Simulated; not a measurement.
Isoelectronic series with 26 electrons, each ion in its NIST ground configuration. Calculated with a radial shooting solver on a logarithmic mesh with Libxc functionals: scalar-relativistic Kohn-Sham, BLYP, spin-unpolarised, spherical densities, point nucleus. Total energies (hartree) and mean radii <r> (bohr):

| ion | configuration | E (hartree) | 3d | 3p | 3s | 2p |
|---|---|---|---|---|---|---|
| Fe | [Ar] 3d6 4s2 | -1272.77381 | 1.142 | 0.8577 | 0.8106 | 0.2355 |
| Ga5+ | [Ar] 3d8 | -1936.58750 | 0.7090 | 0.6608 | 0.6412 | 0.1907 |
| Kr10+ | [Ar] 3d8 | -2753.61649 | 0.5106 | 0.5214 | 0.5172 | 0.1599 |
| Nb15+ | [Ar] 3d8 | -3725.73994 | 0.4043 | 0.4293 | 0.4309 | 0.1374 |
| Pd20+ | [Ar] 3d8 | -4856.19793 | 0.3360 | 0.3643 | 0.3681 | 0.1203 |
| Sb25+ | [Ar] 3d8 | -6149.07008 | 0.2879 | 0.3160 | 0.3204 | 0.1068 |
| Ba30+ | [Ar] 3d8 | -7609.2719 | 0.2519 | 0.2787 | 0.2829 | 0.09580 |
| Pm35+ | [Ar] 3d8 | -9242.6464 | 0.2240 | 0.2490 | 0.2526 | 0.08674 |
| Dy40+ | [Ar] 3d8 | -11056.1122 | 0.2016 | 0.2247 | 0.2276 | 0.07913 |
| Lu45+ | [Ar] 3d8 | -13057.8707 | 0.1833 | 0.2045 | 0.2064 | 0.07262 |
| Os50+ | [Ar] 3d8 | -15257.6893 | 0.1679 | 0.1874 | 0.1882 | 0.06700 |
| Tl55+ | [Ar] 3d8 | -17667.2926 | 0.1549 | 0.1727 | 0.1725 | 0.06208 |
| Rn60+ | [Ar] 3d8 | -20300.9139 | 0.1436 | 0.1599 | 0.1585 | 0.05774 |
| Pa65+ | [Ar] 3d8 | -23176.0916 | 0.1338 | 0.1487 | 0.1461 | 0.05388 |
| Cm70+ | [Ar] 3d8 | -26314.8624 | 0.1253 | 0.1387 | 0.1349 | 0.05042 |
| Md75+ | [Ar] 3d8 | -29745.6217 | 0.1176 | 0.1298 | 0.1246 | 0.04729 |
| Sg80+ | [Ar] 3d8 | -33506.1825 | 0.1108 | 0.1219 | 0.1152 | 0.04445 |

Cost: 17 timed runs behind this took 0.1 to 0.12 s of wall time each (median 0.11 s), on one thread (processor not recorded).
